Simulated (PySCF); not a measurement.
Chain-length series, n-germane methyl/methyl (end groups after the name). Isolated molecules, 0 K electronic values unless said otherwise. One relaxed conformer stands for each flexible species; it need not be the lowest. Strings in code marks are SMILES.

The numbers are results of PBE0-D4/def2-TZVP // PBE0-D3(BJ)/def2-SVP in PySCF, not measurements. 

| n | species | HOMO–LUMO gap (eV) |
|---|---|---|
| 2 | `[GeH2]([GeH2][CH3])[CH3]` (C–Ge–Ge–C torsion 179°) | 7.87 |
| 3 | `[GeH2]([GeH2][GeH2][CH3])[CH3]` (C–Ge–Ge–Ge torsion 180°, Ge–Ge–Ge–C torsion 180°) | 7.62 |
| 4 | `[CH3][GeH2][GeH2][GeH2][GeH2][CH3]` | 7.00 |
| 5 | `[CH3][GeH2][GeH2][GeH2][GeH2][GeH2][CH3]` | 6.55 |
| 6 | `[CH3][GeH2][GeH2][GeH2][GeH2][GeH2][GeH2][CH3]` | 6.23 |

Problem. Fit the HOMO–LUMO gap to a + b/n by least squares and give the limit of the infinite chain.

Solution. a = 5.64 eV and b = 4.87 eV, with a largest residual of 0.36 eV. The limit a is not reliable, since the gaps don't lie on a line in 1/n: at n = 5 and 6 they are below the fit and fall faster than it, so longer chains are needed. At n = 2 and 3 the LUMO also lies above zero, so that it is unbound and its level depends on the basis set.
